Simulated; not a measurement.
## Ring closure by c–h transfer

Start structure (C₂H₇AlO₂, closed shell), relaxed at PBE0-D4/def2-TZVP:

| atom | x (Å) | y (Å) | z (Å) |
| --- | --- | --- | --- |
| Al1 | 0.1598 | -0.6117 | -0.0491 |
| O2 | 1.6469 | -0.9474 | -0.7964 |
| O3 | -0.3957 | 0.9727 | 0.1284 |
| C4 | 0.0624 | 2.2487 | -0.1917 |
| H5 | 1.0379 | 2.2383 | -0.6971 |
| C6 | -0.9106 | -2.0774 | 0.6166 |
| H7 | 2.2474 | -0.2910 | -1.1428 |
| H8 | -0.6494 | 2.7540 | -0.8539 |
| H9 | 0.1641 | 2.8559 | 0.7146 |
| H10 | -0.4939 | -2.4695 | 1.5492 |
| H11 | -0.9311 | -2.9065 | -0.0951 |
| H12 | -1.9377 | -1.7661 | 0.8174 |

The step: C₂H₇AlO₂ ([CH3][O][Al]([CH3])[OH]) → C₂H₅AlO ([CH3][Al]1[CH2][O]1) + H₂O (still joined by a long Al–O bond); bonds formed: Al1–C4, O2–H5; bonds broken: C4–H5; bonds weakened to dative contacts: Al1–O2. Basis: def2-TZVPP and def2-QZVPP; cores frozen in the correlated methods. Extrapolation: Hartree–Fock as exp(−7.88 √X), correlation as X^−2.97. Energies below are by CCSD(T) at an estimated basis limit (MP2 extrapolated from triple and quadruple zeta, plus CCSD(T) − MP2 in triple zeta).

(1) What are the electronic barrier and the energy of the step, from the start structure to the end structure? (Judge from chemistry; the value comes from the calculation.)

No T1 diagnostic of these runs exceeds 0.014.

Results:

(1) By the calculation: Barrier 300.9 kJ/mol; step energy 261.6 kJ/mol (uphill); reverse barrier, their difference, 39.2 kJ/mol. Barrier and step energy count from the start structure, the reverse barrier from the end structure.

The saddle point: One imaginary mode of 800i cm⁻¹.
```json
{"pair": "Al1–C4", "start (Å)": "2.87", "saddle (Å)": "1.98", "end (Å)": "1.90"}
{"pair": "O2–H5", "start (Å)": "3.24", "saddle (Å)": "1.11", "end (Å)": "0.96"}
{"pair": "Al1–O2", "start (Å)": "1.70", "saddle (Å)": "1.90", "end (Å)": "1.97"}
{"pair": "C4–H5", "start (Å)": "1.10", "saddle (Å)": "1.69", "end (Å)": "3.22"}
```

Zero-point energy (harmonic, PBE0-D4): ZPE is 239.7 kJ/mol at the start and 229.7 kJ/mol at the saddle, so the barrier goes from 300.9 to 290.9 kJ/mol.

Labels in which every atom is bracketed show which atoms are joined, not bond orders.

For scale, one of the runs: CCSD(T)/def2-TZVPP, 264 basis functions, launched by `dft run in.yaml --threads 8 --pin off --events-out ev --progress --plain --max-ram 19148MiB`. Hardware: 8 CPU threads of an Intel Xeon 6975P-C, shared host. Wall time 24 s; peak host memory 7.1 GiB.
